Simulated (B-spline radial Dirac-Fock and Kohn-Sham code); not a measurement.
Level of theory: Dirac-Fock energy differences between relaxed states, corrected for Breit and QED terms; a radial finite-basis atomic code. Free neutral atoms.

Q: Order these X-ray lines by photon energy, lowest first.
A. Ru Lβ3
B. Tc Lγ5
C. Zr Lγ2
D. Po Mζ1
E. Ag Lη
F. Np Mζ1

A: D (1959.8 eV), C (2507.7 eV), F (2575.1 eV), B (2720.9 eV), A (2766.8 eV), E (2804.5 eV).

Values without a named source are computed, but for edge energies of neutral atoms, which are taken from tables.
